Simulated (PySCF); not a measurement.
## Simulated absorption spectrum

Species: AlMe2(trop), C9H11AlO2.
Structure used (PBE0-D3(BJ)/def2-SVP), in Å, numbered top down from 1:
```xyz
23
C9H11AlO2 angstrom
Al     1.7027    0.0145    1.1762
C      1.4404   -0.0051    3.1169
H      0.3776    0.0922    3.3944
H      1.9852    0.8149    3.6146
H      1.8083   -0.9456    3.5619
C      3.4723    0.0431    0.3406
H      3.4202   -0.0817   -0.7537
H      4.1238   -0.7567    0.7316
H      3.9914    0.9974    0.5353
O      0.5506    1.2559    0.3511
C     -0.4148    0.7343   -0.3109
C     -1.3574    1.5598   -0.9469
C     -2.4734    1.2274   -1.7061
C     -2.9762   -0.0245   -2.0562
C     -2.4508   -1.2682   -1.7094
C     -1.3295   -1.5813   -0.9508
C     -0.4021   -0.7403   -0.3118
O      0.5707   -1.2467    0.3502
H     -1.1532    2.6239   -0.8004
H     -3.0401    2.0842   -2.0837
H     -3.8808   -0.0320   -2.6690
H     -3.0018   -2.1341   -2.0894
H     -1.1058   -2.6417   -0.8064
```

The calculation used TDDFT CAM-B3LYP/def2-SVPD, vertical, gas phase, core orbitals frozen in the response (PySCF 2.14.0, density-fitted response routines).

Each state is given a Gaussian of 0.25 eV full width at half maximum, with ε(max) = 2.175×10⁸ f / Δν̃ (Δν̃ the width in cm⁻¹). The width is an assumption, not a result. The curve ends short of the highest state used, and states not computed would add to its high-energy end.

(λ (nm), ε (L mol⁻¹ cm⁻¹)): (193.7, 2416), (197.0, 2742), (200.2, 17103), (203.4, 57967), (206.6, 88476), (209.8, 68374), (213.0, 38491), (216.2, 24457), (219.4, 13476), (222.6, 4699), (225.8, 1012), (229.1, 199), (232.3, 275), (235.5, 709), (238.7, 1242), (241.9, 1416), (245.1, 1079), (248.3, 566), (251.5, 210), (254.7, 57), (258.0, 11), (261.2, 2), (264.4, 0), (267.6, 0), (270.8, 0), (274.0, 1), (277.2, 11), (280.4, 66), (283.6, 296), (286.8, 1044), (290.1, 3000), (293.3, 6698), (296.5, 12194), (299.7, 18331), (302.9, 23028), (306.1, 24466), (309.3, 22285), (312.5, 17755), (315.7, 12877), (318.9, 9243), (322.2, 7418), (325.4, 7165), (328.6, 7593), (331.8, 7906), (335.0, 7632), (338.2, 6698), (341.4, 5326), (344.6, 3848), (347.8, 2537), (351.1, 1507), (354.3, 837), (357.5, 431), (360.7, 206), (363.9, 92), (367.1, 38), (370.3, 15)

Task: Where are the band maxima, and which computed states make them?

Result: 332 nm (3.73 eV), ε about 7900, made up of S1 (97%); 306 nm (4.06 eV), ε about 24000, made up of S2 (100%); 241 nm (5.14 eV), ε about 1400, made up of S3 (11%) and S4 (89%); 207 nm (5.99 eV), ε about 89000, made up of S8 (98%) (ε in L mol⁻¹ cm⁻¹; maxima over ε = 5, shares over 10%). At its high-energy end, 6.40 eV, the curve is still rising (ε about 2400, from S12). The states used: S1 3.72 eV (f 0.071); S2 4.06 eV (f 0.227); S3 5.12 eV (f 0.0014); S4 5.14 eV (f 0.012); S5 5.45 eV (f 0.0003); S6 5.54 eV (f 0.0000); S7 5.75 eV (f 0.193); S8 6.00 eV (f 0.805); S9 6.14 eV (f 0.0001); S10 6.16 eV (f 0.0085); S11 6.31 eV (f 0.0004); S12 6.51 eV (f 0.035); S13 6.72 eV (f 0.0070); S14 6.73 eV (f 0.0001); S15 7.00 eV (f 0.074).

Task: Coming from long wavelengths, where does ε first pass 100 L mol⁻¹ cm⁻¹?

Result: At about 363 nm (3.41 eV), 0.31 eV below S1.

Task: On this curve, what absorbance would a 10⁻⁴ mol/L sample give at 355 nm over a 1 cm path?

Result: 355 nm is 3.493 eV, where ε is about 730 L mol⁻¹ cm⁻¹, so A = ε c l ≈ 0.073 (Beer–Lambert, with the gas-phase spectrum and the assumed width).

Task: What would ε be at 5.99 eV, the highest of these maxima, with half the width (0.125 eV)?

Result: About 172000 L mol⁻¹ cm⁻¹ against 88600, a factor of about 1.9; a lone state at its own centre would give exactly 2.

Hardware: an Intel Xeon Platinum 8488C with 2 threads, on a shared host. Cost: 2.1 min wall, 4.6 min CPU (grids of density and orbitals included), 2.3 GiB resident at most.

One conformer stands for the species.
